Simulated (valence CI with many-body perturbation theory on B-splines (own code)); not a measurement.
**E1 transitions of Cn⁹⁹⁺**

Calculated by valence CI with perturbative core correlation (CI+MBPT): three valence electrons over a frozen Dirac-Fock core [Ne], radial functions for each j: 11 s, 11 p, 10 d, 8 f, 5 g, 2 h, with the one-electron correlation potential Σ1 (screened to all orders), the two-electron term Σ2, the three-electron term Σ3, Breit, model QED; selected single and double excitations, second order for the rest, scaled by the run's own slope (own B-spline code, finite nucleus).

No measured spectrum was set against this ion. As an estimate, large intervals hold to a few tenths of a per cent, small ones and those within an open d or f shell to about a per cent. The start configuration was taken from a lighter ion of the sequence.

Lines 151 to 200 of 575 in falling wavelength, among levels below 855.43 Ry, chosen from the strongest by gf and those to the six lowest levels. Wavelengths and rates use the calculated energies. Electric multipoles are in the length gauge with retardation, E1 and E2 with the static RPA response of the core. Weak lines are less certain than strong ones. Lines between different terms over intervals too small for the method are left out, as are lines whose strength nearly cancels. The highest levels of a list are the least certain.

Levels are named by their leading jj configuration (3d3/2^4 stands for four electrons in 3d with j = 3/2), which in mixed levels can hold well under half, so a name can repeat and another be missing. Letters in brackets count levels of one name in rising energy.

```csv
λ vac (nm),Upper,Lower,A (s⁻¹),log gf,Branch %
1.255,(3s 3p1/2 3d5/2) J=3/2,(3s 3p1/2 3p3/2) J=3/2 [a],2.20e+11,-1.68,3.8
0.9246,(3s 3p1/2 4f5/2) J=3/2,(3p1/2^2 4p1/2) J=1/2,6.65e+12,-0.47,0.5
0.9236,(3s 3p1/2 4d3/2) J=3/2 [b],(3s 3p1/2 4p1/2) J=1/2 [b],1.58e+13,-0.09,3.1
0.9236,(3s 3p1/2 4p3/2) J=3/2 [b],(3s 3p1/2 4s) J=1/2 [b],1.77e+13,-0.04,10.6
0.9233,(3p1/2^2 4p3/2) J=3/2,(3p1/2^2 4s) J=1/2,2.61e+13,0.12,9.4
0.9222,(3s 3p1/2 4d3/2) J=1/2,(3s 3p1/2 4p1/2) J=1/2 [b],2.47e+13,-0.20,3.9
0.9220,(3s 3p1/2 4p3/2) J=1/2,(3s 3p1/2 4s) J=1/2 [b],2.68e+13,-0.17,14.0
0.9129,(3s 3p1/2 4p3/2) J=5/2,(3s 3p1/2 4s) J=3/2,3.14e+13,0.37,23.7
0.9118,(3s 3p1/2 4p3/2) J=3/2 [a],(3s 3p1/2 4s) J=1/2 [a],3.16e+13,0.20,23.9
0.9111,(3s^2 4d3/2) J=3/2,(3s^2 4p1/2) J=1/2,3.04e+13,0.18,5.8
0.9107,(3s^2 4p3/2) J=3/2,(3s^2 4s) J=1/2,3.34e+13,0.22,30.4
0.9073,(3s 3p1/2 4p3/2) J=3/2 [b],(3s 3p1/2 4s) J=3/2,1.52e+13,-0.13,9.1
0.9065,(3s 3p1/2 4d3/2) J=5/2,(3s 3p1/2 4p1/2) J=3/2,2.60e+13,0.28,6.6
0.9047,(3s 3p1/2 4d3/2) J=3/2 [a],(3s 3p1/2 4p1/2) J=1/2 [a],2.95e+13,0.16,9.6
0.9011,(3s 3p1/2 4d3/2) J=3/2 [b],(3s 3p1/2 4p1/2) J=3/2,1.45e+13,-0.15,2.8
0.9001,(3p1/2^2 4d3/2) J=3/2,(3p1/2^2 4p1/2) J=1/2,2.45e+13,0.08,5.3
0.8880,(3s^2 4f5/2) J=5/2,(3s 3p1/2 4p1/2) J=3/2,4.66e+12,-0.48,0.3
0.8862,(3s 3p1/2 4d5/2) J=3/2,(3p1/2^2 4s) J=1/2,6.36e+12,-0.52,1.1
0.4591,(3s^2 3p3/2) J=3/2,(3s 3p1/2^2) J=1/2,9.78e+10,-2.91,42.6
0.3781,(3p3/2 3d3/2 3d5/2) J=9/2 [a],(3s 3d3/2 3d5/2) J=7/2 [b],1.06e+13,-0.64,4.3
0.3778,(3p3/2^2 3d5/2) J=7/2,(3s 3p3/2 3d5/2) J=5/2 [b],4.20e+13,-0.14,14.7
0.3769,(3p3/2 3d3/2 3d5/2) J=7/2 [a],(3s 3d3/2 3d5/2) J=7/2 [b],1.62e+13,-0.56,6.4
0.3761,(3s 3p1/2 3p3/2) J=3/2 [a],(3s^2 3p1/2) J=1/2,1.44e+12,-1.91,92.4
0.3760,(3p3/2 3d3/2 3d5/2) J=3/2 [a],(3s 3d3/2 3d5/2) J=3/2 [b],2.87e+13,-0.61,11.1
0.3759,(3p3/2 3d3/2 3d5/2) J=5/2 [b],(3s 3d3/2 3d5/2) J=3/2 [b],1.79e+13,-0.64,7.0
0.3758,(3s 3p3/2 3d3/2) J=5/2 [b],(3s^2 3d3/2) J=3/2,1.38e+13,-0.76,5.9
0.3758,(3p3/2^2 3d3/2) J=1/2,(3s 3p3/2 3d3/2) J=1/2 [b],7.52e+13,-0.50,18.6
0.3756,(3p3/2 3d5/2^2) J=5/2 [a],(3s 3d5/2^2) J=3/2,4.66e+13,-0.23,31.9
0.3750,(3s 3p3/2 3d5/2) J=5/2 [a],(3s^2 3d5/2) J=5/2,2.48e+13,-0.50,86.4
0.3749,(3p3/2^2 3d5/2) J=1/2,(3s 3p3/2 3d5/2) J=3/2 [b],7.15e+13,-0.52,24.4
0.3745,(3p3/2 3d5/2^2) J=5/2 [a],(3s 3d5/2^2) J=7/2,4.08e+13,-0.29,28.0
0.3744,(3p3/2 3d3/2 3d5/2) J=5/2 [a],(3s 3d3/2 3d5/2) J=5/2 [b],6.40e+13,-0.09,25.0
0.3741,(3p3/2 3d5/2^2) J=7/2 [a],(3s 3d5/2^2) J=7/2,2.74e+13,-0.34,19.2
0.3741,(3p3/2^2 3d3/2) J=7/2,(3s 3p3/2 3d3/2) J=5/2 [c],2.48e+14,0.62,63.9
0.3740,(3p3/2 3d3/2 3d5/2) J=9/2 [a],(3s 3d3/2 3d5/2) J=7/2 [a],6.48e+13,0.13,26.2
0.3739,(3p3/2^2 3d5/2) J=7/2,(3s 3p3/2 3d5/2) J=7/2 [b],3.93e+13,-0.18,13.8
0.3739,(3p3/2^2 3d5/2) J=9/2,(3s 3p3/2 3d5/2) J=7/2 [b],1.48e+14,0.49,52.4
0.3739,(3s 3p3/2^2) J=5/2,(3s^2 3p3/2) J=3/2,4.79e+13,-0.22,99.1
0.3738,(3p1/2 3p3/2^2) J=3/2,(3s 3p1/2 3p3/2) J=1/2,6.43e+13,-0.27,45.4
0.3736,(3p3/2^2 3d3/2) J=3/2 [a],(3s 3p3/2 3d3/2) J=3/2 [b],3.68e+13,-0.51,9.1
0.3736,(3p3/2 3d5/2^2) J=9/2,(3s 3d5/2^2) J=7/2,5.32e+13,0.05,36.8
0.3735,(3p3/2 3d3/2^2) J=7/2,(3s 3d3/2^2) J=5/2,2.53e+14,0.63,71.4
0.3734,(3p3/2 3d3/2 3d5/2) J=7/2 [b],(3s 3d3/2 3d5/2) J=5/2 [b],9.54e+13,0.20,38.3
0.3734,(3p3/2 3d3/2 3d5/2) J=11/2,(3s 3d3/2 3d5/2) J=9/2,2.18e+14,0.74,92.1
0.3734,(3p3/2 3d3/2 3d5/2) J=7/2 [b],(3s 3d3/2 3d5/2) J=7/2 [b],6.80e+13,0.06,27.3
0.3734,(3p3/2 3d3/2^2) J=5/2,(3s 3d3/2^2) J=5/2,2.71e+13,-0.47,7.5
0.3733,(3p1/2 3p3/2 3d5/2) J=3/2 [a],(3s 3p1/2 3d5/2) J=3/2,5.20e+13,-0.36,62.2
0.3733,(3s 3p1/2 3d3/2) J=3/2 [a],(3s 3p1/2^2) J=1/2,2.69e+11,-2.65,85.4
0.3731,(3p1/2 3p3/2 3d3/2) J=5/2 [b],(3s 3p1/2 3d3/2) J=3/2 [b],7.08e+13,-0.05,36.8
0.3729,(3p1/2 3p3/2 3d5/2) J=7/2 [a],(3s 3p1/2 3d5/2) J=7/2,1.13e+13,-0.73,10.8
```

The calculation behind this took 93 s on one thread of Intel Xeon Platinum 8259CL (Skylake/Cascade Lake). The host was shared, so the time is rough.
